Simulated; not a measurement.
Si8+, configuration [He] 2s2 2p1 3p1 (not the ground configuration).

All-electron calculation, scalar-relativistic Kohn-Sham, PBE, spin-unpolarised, spherical densities, point nucleus. Program: a radial shooting solver on a logarithmic mesh with Libxc functionals.

Energy parts (eV):
part                      energy
total                  -6645.981
kinetic                 6672.014
electron-nucleus      -14247.155
Hartree                 1278.918
exchange-correlation    -349.758

Orbitals (lengths in bohr, moments of r in powers of bohr; r(max) is where P^2 peaks; r(90%) holds 90 % of the orbital's charge):
| orbital | occ. | eigenvalue (eV) | r(max) | r(90%) | <r^2> |
|---|---|---|---|---|---|
| 1s | 2 | -2111.689 | 0.07252 | 0.198 | 0.01647 |
| 2s | 2 | -380.9770 | 0.4181 | 0.760 | 0.2865 |
| 2p | 1 | -348.2135 | 0.3410 | 0.706 | 0.2308 |
| 3p | 1 | -130.9559 | 1.137 | 1.80 | 1.707 |

The highest occupied level is 3p at -130.96 eV. The density falls to 0.001 e/bohr^3 at r = 2.29 bohr.

Cost: the run behind this took 0.07 s on one thread of Arm Neoverse N1. The host was shared with other jobs.
